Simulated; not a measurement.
All-electron atom: the copper ion Cu2+ in [Ar] 3d9.

All-electron calculation, non-relativistic Kohn-Sham, SOGGA, spin-polarised, spherical densities, point nucleus; open shells are filled with parallel spins first. Program: a radial shooting solver on a logarithmic mesh with Libxc functionals.

Energy parts (eV):
part                       energy
total                  -44563.863
kinetic                 44532.610
electron-nucleus      -106055.685
Hartree                 18720.159
exchange-correlation    -1760.947

Orbitals (lengths in bohr, moments of r in powers of bohr; r(max) is where P^2 peaks; r(90%) holds 90 % of the orbital's charge):
orbital,occ.,eigenvalue (eV),r(max),r(90%),<1/r>
1s up,1,-8763.803,0.03491,0.0943,28.49
1s down,1,-8763.801,0.03491,0.0943,28.49
2s up,1,-1064.702,0.1999,0.369,6.187
2s down,1,-1064.068,0.1999,0.369,6.189
2p up,3,-936.7981,0.1596,0.340,6.152
2p down,3,-936.3274,0.1595,0.339,6.154
3s up,1,-136.6622,0.6217,1.08,1.964
3s down,1,-135.5137,0.6220,1.08,1.962
3p up,3,-96.8501,0.6224,1.16,1.837
3p down,3,-95.7170,0.6228,1.16,1.834
3d up,5,-30.1852,0.5943,1.58,1.469
3d down,4,-29.1270,0.5961,1.60,1.459
4s up,0,-21.8093,1.975,3.41,0.5643
4s down,0,-21.5005,1.990,3.44,0.5592
4p up,0,-15.0580,2.365,4.14,0.4628
4p down,0,-14.8464,2.388,4.18,0.4577

The highest occupied level is 3d down at -29.127 eV. The spin density at the nucleus is -0.2531 e/bohr^3 (1s -0.0155, 2s -0.5432, 3s 0.3056), a Fermi contact field of -13.3 T.

Time and hardware: the run behind this took 0.22 s of wall time on one thread (processor not recorded).
